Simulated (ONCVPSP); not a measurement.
## PBE ONCV dataset for Rb (Z = 37), scalar-relativistic all-electron reference.

ONCVPSP 4.0.1 was run on this input:

```
# ATOM AND REFERENCE CONFIGURATION
# atsym  z   nc   nv     iexc    psfile
  Rb 37.00    8    1        4      upf
#
#   n    l    f
    1    0    2.00
    2    0    2.00
    2    1    6.00
    3    0    2.00
    3    1    6.00
    3    2   10.00
    4    0    2.00
    4    1    6.00
    4    2    1.00
#
# PSEUDOPOTENTIAL AND OPTIMIZATION
# lmax
    2
#
#   l,   rc,      ep,       ncon, nbas, qcut
    0    3.50    0.24    5    9    2.40
    1    4.05    0.32    5   10    1.60
    2    4.00    0.00    4    6    2.80
#
# LOCAL POTENTIAL
# lloc, lpopt,  rc(5),   dvloc0
    4    5    2.25    0.00
#
# VANDERBILT-KLEINMAN-BYLANDER PROJECTORs
# l, nproj, debl
    0    1    2.40
    1    2    3.50
    2    2    2.40
#
# MODEL CORE CHARGE
# icmod, fcfact, rcfact
    3    4.00    1.15
#
# LOG DERIVATIVE ANALYSIS
# epsh1, epsh2, depsh
   -2.00    5.00    0.02
#
# OUTPUT GRID
# rlmax, drl
    6.00    0.01
#
# TEST CONFIGURATIONS
# ncnf
    4
# nvcnf
#   n    l    f
    2
    4    2    0.00
    5    0    1.00
#
    2
    4    2    0.00
    5    0    0.50
#
    2
    4    2    0.00
    5    1    1.00
#
    2
    4    2    0.50
    5    0    0.50
#
```

Command:

```bash
oncvpsp.x < Rb.dat > Rb.out
```

Resulting log (shortened: citation, most of the input echo, consistency checks and plot data are left out):

```
ONCVPSP  (Optimized Norm-Conservinng Vanderbilt PSeudopotential)
scalar-relativistic version 4.0.1

test_data: must have ncon+3 <= nbas <= ncon+5, l=   2
 for nproj=2
ERROR: test_data found   1 ERROR; stopping
```

The run stopped because the input breaks a rule of the program on the basis size: nbas must lie between ncon + 3 and ncon + 5.

The run took about 0.02 s on one core of a shared server CPU.
